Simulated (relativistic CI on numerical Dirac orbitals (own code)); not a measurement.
## Crystal-field levels of Cm5+, 5f5

Calculated by Dirac-Coulomb-Breit CI, KLI orbitals optimised for each configuration, model QED (radiative potential, 1s self-energy scaled to tabulated hydrogen-like ionisation energies), one configuration in a parametric crystal field, unscaled Slater integrals (own radial code). With so little scaling, terms lie 10 to 35 % too far apart, which can change the order of excited levels.

Field parameters in Wybourne normalisation. The field is a parameter set, without covalency.

S and J are read from ⟨S²⟩ = S(S + 1) and ⟨J²⟩ = J(J + 1) of each level; they are not fictitious spins.

D3d, B20 = 230, B40 = -4580, B43 = -2730, B60 = -2080, B63 = 1880, B66 = -860 cm⁻¹, the lowest 16 levels:

```
E (cm⁻¹)  Degeneracy  Irrep     S     J
     0.0           2     Γ4  2.26  2.52
    76.0           2  Γ5+Γ6  2.22  2.52
     132           2     Γ4  2.24  2.52
    4369           2  Γ5+Γ6  2.36  3.50
    4395           2     Γ4  2.36  3.51
    4601           2     Γ4  2.35  3.51
    5113           2     Γ4  2.36  3.49
    8526           2  Γ5+Γ6  2.40  4.47
    8526           2     Γ4  2.40  4.48
    8720           2     Γ4  2.39  4.42
    8880           2     Γ4  2.39  4.30
    9078           2  Γ5+Γ6  2.40  4.41
   10364           2     Γ4  2.17  2.65
   10420           2  Γ5+Γ6  2.15  2.58
   10830           2  Γ5+Γ6  2.24  2.65
   10858           2     Γ4  2.17  2.63
```

Principal g values of the ground doublet: 0.73, 0.78, 0.78.

C2v, B20 = -3540, B22 = 1660, B40 = -3930, B42 = -1880, B44 = 3120, B60 = 2330, B62 = -440, B64 = -520, B66 = -2730 cm⁻¹, the lowest 16 levels:

```tsv
E (cm⁻¹)	Degeneracy	S	J
0.0	2	2.24	2.55
955	2	2.24	2.52
1754	2	2.25	2.55
4535	2	2.36	3.51
5175	2	2.35	3.51
5954	2	2.36	3.49
6099	2	2.36	3.52
8797	2	2.39	4.44
9177	2	2.39	4.39
9498	2	2.39	4.40
10035	2	2.37	4.20
10132	2	2.39	4.35
11086	2	2.15	2.95
11495	2	2.24	2.39
11643	2	2.24	3.69
11811	2	2.24	2.55
```

Principal g values of the ground doublet: 0.04, 0.51, 1.32.

The next free-ion level lies 4517 cm⁻¹ above the lowest; the field splits the ground level into components whose J stays near 5/2 as long as their spread is small against that gap.

Levels of this model without a field, named by their leading LS term: 6H°_5/2 0, 6H°_7/2 4517, 6H°_9/2 8711, 6F°_3/2 10588, 6F°_5/2 10623, 6F°_1/2 10983, 6H°_11/2 12389, 6F°_7/2 14637 cm⁻¹.
